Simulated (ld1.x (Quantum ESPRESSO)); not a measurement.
# Logarithmic derivatives: arsenic (As), TM

* Element: arsenic
* Generator: ld1.x (Quantum ESPRESSO) 7.5
* Type: norm-conserving Troullier–Martins (Kleinman–Bylander form)
* Functional: revPBE
* Relativity: non-relativistic
* Frozen core: [Ne] 3s2
* Valence charge: 21
* Reference configuration: 3p6 3d10 4s1 4p4
* Partial waves: 3p (bound): rc 0.65 bohr; 3d (bound): rc 1.25 bohr; 4s (bound): rc 1.80 bohr
* Local potential: the s channel
* Core correction: none

Occupied shells without a wave of their own: 4p. They enter only through the test configuration that unscreens the potential.

The phase is arctan(r·u′/u) with u = r·R(r), unwrapped; energies in Ry, scanned from -12 to 5 Ry. A pole is an energy at which the radial function vanishes at the test radius. The pseudo phase is shifted by a multiple of π to meet the all-electron one at the reference energy, and phase errors are pseudo minus all-electron; the curves can meet again beyond the range given. Levels narrower than the energy grid can be missing from the lists of poles.

```csv
channel,radius (bohr),reference energy (Ry),"poles, all-electron","poles, pseudo",unbroken range about the reference energy with phases within 0.05 rad,phase error 1 Ry above the reference energy (rad)
s,1.96,-1.09,1.80,1.67,below 4.0,-0.003
p,1.96,-9.84,"-9.81, 3.31",-9.81,below -2.4,+0.001
d,1.96,-3.18,-3.10,-3.10,below -0.2,+0.009
```

The potential misses its own reference levels by up to 2.3 eV, so it is not fit for use.

Phases in the p channel:

| E (Ry) | all-electron | pseudo |
| --- | --- | --- |
| -12.00 | 1.413 | 1.413 |
| -11.52 | 1.409 | 1.409 |
| -11.04 | 1.404 | 1.404 |
| -10.56 | 1.397 | 1.398 |
| -10.08 | 1.380 | 1.381 |
| -9.60 | -1.731 | -1.730 |
| -9.12 | -1.747 | -1.746 |
| -8.64 | -1.755 | -1.754 |
| -8.16 | -1.763 | -1.762 |
| -7.68 | -1.771 | -1.769 |
| -7.20 | -1.779 | -1.777 |
| -6.72 | -1.788 | -1.786 |
| -6.24 | -1.799 | -1.796 |
| -5.76 | -1.811 | -1.807 |
| -5.28 | -1.825 | -1.820 |
| -4.80 | -1.842 | -1.835 |
| -4.32 | -1.862 | -1.853 |
| -3.84 | -1.887 | -1.874 |
| -3.36 | -1.919 | -1.899 |
| -2.88 | -1.961 | -1.932 |
| -2.40 | -2.020 | -1.974 |
| -1.92 | -2.109 | -2.030 |
| -1.44 | -2.253 | -2.111 |
| -0.96 | -2.518 | -2.232 |
| -0.48 | -3.024 | -2.428 |
| 0.00 | -3.689 | -2.760 |
| 0.48 | -4.132 | -3.263 |
| 0.96 | -4.363 | -3.765 |
| 1.44 | -4.493 | -4.096 |
| 1.92 | -4.576 | -4.291 |
| 2.40 | -4.635 | -4.412 |
| 2.88 | -4.679 | -4.493 |
| 3.36 | -4.716 | -4.551 |
| 3.84 | -4.747 | -4.595 |
| 4.32 | -4.776 | -4.629 |
| 4.80 | -4.803 | -4.657 |

Cost: the calculation behind this took 6.4 s of wall time on one thread (processor not recorded).
